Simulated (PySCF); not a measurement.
Isomers C$_{6}$H$_{8}$ClFO:

A. SMILES F[C@@]1(C(=O)Cl)C(C)(C)C1
B. `F[C@H]1[C@H](C)COC=C1Cl`
C. `CC(C)/C(Cl)=C/C(=O)F`

Spectrum 1. ¹H NMR (400 MHz, computed): δ 6.88 (m, 1H), 4.69 (m, 1H), 4.28 (m, 1H), 3.99 (m, 1H), 1.92 (m, 1H), 0.96 (d, 3H). ¹³C{¹H} NMR (computed): δ 153.7 (CH), 117.7 (C), 93.2 (CH), 67.3 (CH2), 37.4 (CH), 15.0 (CH3).

Spectrum 2. ¹H NMR (400 MHz, computed): δ 1.52 (s, 3H), 1.45 (m, 1H), 1.42 (m, 1H), 1.30 (s, 3H). ¹³C{¹H} NMR (computed): δ 184.7 (C), 87.4 (C), 38.9 (C), 35.6 (CH2), 22.6 (CH3), 19.6 (CH3).

Spectrum 3. ¹H NMR (400 MHz, computed): δ 6.21 (m, 1H), 2.64 (sept, 1H), 1.25 (d, 6H). ¹³C{¹H} NMR (computed): δ 185.5 (C), 162.7 (C), 115.3 (CH), 44.4 (CH), 23.3 (CH3).

- GFN2-xTB structure
- shielding tensors at PBE0/pcSseg-1 (GIAO)
- code: PySCF
- a single conformation, equivalent nuclei averaged, non-relativistic, in vacuum

Shifts are taken against calculated references (same method and geometry level): TMS for ¹H (σ = 31.72 ppm) and ¹³C (σ = 186.93 ppm). Splittings of carbon signals by F and P are missing where no couplings were computed. Where no couplings were computed, multiplicities follow the n + 1 count of equivalent neighbours, and m marks all less simple cases (inequivalent or close neighbours, rings, F or P nearby). Shifts are as computed. Against solution values, carbons near 30 ppm lie about +3 ppm off and those near 130 ppm about +5 ppm; carbons on Cl a further +6 ppm. Of 1211 compounds with measured shifts, 218 miss one by over three times the rms of a fit or turn the order of signals round; such compounds aren't used in these exercises. Carbons bonded to Cl come out too deshielded.

Which spectrum belongs to which compound?

Results:

1–B, 2–A, 3–C.

- Spectrum 1 (B): 6 ¹³C signals; δC 153.7 is an alkene carbon bearing oxygen; δC 93.2 is an allylic sp3 CH bonded to F.
- Spectrum 2 (A): 6 ¹³C signals; δC 87.4 is a three-membered-ring carbon; δC 38.9 is a three-membered-ring carbon.
- Spectrum 3 (C): 5 ¹³C signals; δC 185.5 is a β carbon of a C=C–C=O unit; δC 115.3 is an α carbon of a C=C–C=O unit.

Cost: 3 timed runs behind this (PBE0/pcSseg-1 NMR shielding; inputs of 17 atoms) took 39 to 60 s of wall time each, on one thread of various Arm Neoverse and Intel Xeon processors. The hosts were shared with other jobs, which can slow a run.
